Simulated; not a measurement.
Results of a calculation; reference values are marked as such.
Species: Fr4+. Configuration: [Hg] 6p3. Code: a radial shooting solver on a logarithmic mesh with Libxc functionals. Model: non-relativistic Kohn-Sham, LB94 model potential, spin-polarised, spherical densities, point nucleus; open shells are filled with parallel spins first (spin-orbit coupling, left out, can overturn this in heavy ions); relativity is left out, which matters for an element this heavy. Some entries of the table are withheld. Estimate them.

orbital,occ.,eigenvalue (eV),r(max) (bohr)
1s up,1,-89664.58,0.01154
1s down,1,-89664.58,0.01154
2s up,1,-15393.41,0.06252
2s down,1,-15393.36,0.06252
2p up,3,-14869.75,0.04841
2p down,3,-14869.66,0.04841
3s up,1,-3824.402,0.1697
3s down,1,-3824.340,0.1697
3p up,3,-3569.526,0.1592
3p down,3,-3569.454,0.1592
3d up,5,-3091.746,0.1243
3d down,5,-3091.684,0.1243
4s up,1,-950.6400,0.3738
4s down,1,-950.5774,0.3738
4p up,3,-835.4852,0.3712
4p down,3,-835.4254,0.3713
4d up,5,-621.3894,0.3601
4d down,5,-621.3390,0.3601
4f up,7,-327.6287,0.3097
4f down,7,-327.5777,0.3097
5s up,1,-225.0534,0.7858
5s down,1,-224.9191,0.7859
5p up,3,-183.0482,0.8171
5p down,3,-183.0096,0.8175
5d down,5,-111.7245,0.9043
5d up,5,-111.4667,0.9020
6s down,1,-65.5216,1.696
6s up,1,-65.0551,1.712
6p down,0,-53.3513,1.861
6p up,3,-53.2906,1.891
5f down,0,-38.6399,(1)
5f up,0,-38.1717,(2)
7s up,0,-30.7961,(3)
7s down,0,-30.3142,(4)

Answer. 
(1) 5f down r(max) (bohr): 1.269
(2) 5f up r(max) (bohr): 1.260
(3) 7s up r(max) (bohr): 3.486
(4) 7s down r(max) (bohr): 3.484

Cost: the run behind this took 0.43 s of wall time on one thread (processor not recorded).
